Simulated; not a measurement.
Exchange energies: the exact (Fock) value of the Kohn-Sham orbitals and density-functional approximations, as 100 (|E| - |E exact|)/|E exact|, negative where the magnitude is too small. Species: Rn3+ [Hg] 6p3; Mn [Ar] 3d5 4s2; Li2+ 1s1; Mo [Kr] 4d5 5s1; Re [Xe] 4f14 5d5 6s2. Calculated with a radial shooting solver on a logarithmic mesh with Libxc functionals: non-relativistic Kohn-Sham, LDA (Slater exchange, Perdew-Wang correlation), spin-polarised, spherical densities, point nucleus. Every spin shell is full or empty, so the densities are truly spherical. Functionals are evaluated on that one density, not self-consistently.

exact (hartree): Rn3+ -386.440; Mn -50.8170; Li2+ -0.921401; Mo -119.722; Re -309.829
LDA: Rn3+ -3.71; Mn -6.39; Li2+ -14.18; Mo -5.16; Re -3.80
B88: Rn3+ +0.03; Mn +0.27; Li2+ -0.77; Mo +0.09; Re +0.18
PBE: Rn3+ -0.37; Mn -0.23; Li2+ -1.98; Mo -0.38; Re -0.23
RPBE: Rn3+ -0.26; Mn +0.14; Li2+ -0.29; Mo -0.16; Re -0.10
PW91: Rn3+ +0.01; Mn +0.21; Li2+ -1.68; Mo +0.05; Re +0.16
PW86: Rn3+ -0.45; Mn +0.52; Li2+ -0.22; Mo -0.04; Re -0.24
OPTX: Rn3+ +1.95; Mn +0.65; Li2+ -0.53; Mo +1.08; Re +1.93
SOGGA: Rn3+ -1.78; Mn -2.76; Li2+ -6.47; Mo -2.37; Re -1.74
B86b: Rn3+ -0.04; Mn +0.32; Li2+ -1.03; Mo +0.07; Re +0.12
G96: Rn3+ +0.44; Mn +0.44; Li2+ -0.32; Mo +0.38; Re +0.57
EV93: Rn3+ -0.56; Mn +0.70; Li2+ +3.84; Mo -0.14; Re -0.38
APBE: Rn3+ +0.20; Mn +0.75; Li2+ -0.43; Mo +0.41; Re +0.38
TPSS: Rn3+ -0.47; Mn +0.28; Li2+ +0.06; Mo -0.16; Re -0.30
TASK: Rn3+ -1.78; Mn -2.72; Li2+ +0.06; Mo -2.30; Re -1.81

Run times: 5 timed runs behind this took 0.06 to 0.34 s of wall time each (median 0.22 s), on one thread (processor not recorded).
